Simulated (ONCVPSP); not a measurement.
# How hard is this hydrogen (H) ONCV potential?

- Element: hydrogen (H)
- Generator: ONCVPSP 4.0.1
- Type: optimised norm-conserving Vanderbilt (ONCV)
- Functional: PBE
- Relativity: scalar-relativistic
- Frozen core: none
- Valence charge: 1
- Reference configuration: 1s1
- Partial waves: 1s: rc 1.25 bohr, ncon 3, nbas 6, qcut 4.1 1/bohr, 2 projectors, debl 3.3 Ha; p scattering state at 0.25 Ha: rc 1.30 bohr, ncon 4, nbas 9, qcut 5.1 1/bohr, 3 projectors, debl 2 Ha
- Local potential: polynomial inside 0.80 bohr (lpopt 4, dvloc0 0 Ha)
- Core correction: none

Question: For each optimised wave give the share of its norm inside rc, the residual kinetic energy above qcut (Ha) and the cutoffs (Ha) for errors of 10, 1, 0.1 and 0.01 mHa per electron.

Answer:

```
         wave  norm inside rc  residual KE  10 mHa  1 mHa  0.1 mHa  0.01 mHa
           1s           0.417      3.3e-03     6.0   18.1     55.7      96.7
s projector 2           0.112      1.9e-02     9.5   17.0     58.2      77.4
p projector 1           0.041      1.0e-05     1.3    3.5      7.8      13.1
p projector 2           0.210      5.3e-04     5.8    9.7     17.2      36.1
p projector 3           0.131      7.8e-04     8.5   11.8     21.6      43.7
```

The occupied waves need 18 Ha and 56 Ha for 1 and 0.1 mHa.

The ONCVPSP run behind this took 3.5 s (wall time) on one thread (processor not recorded).
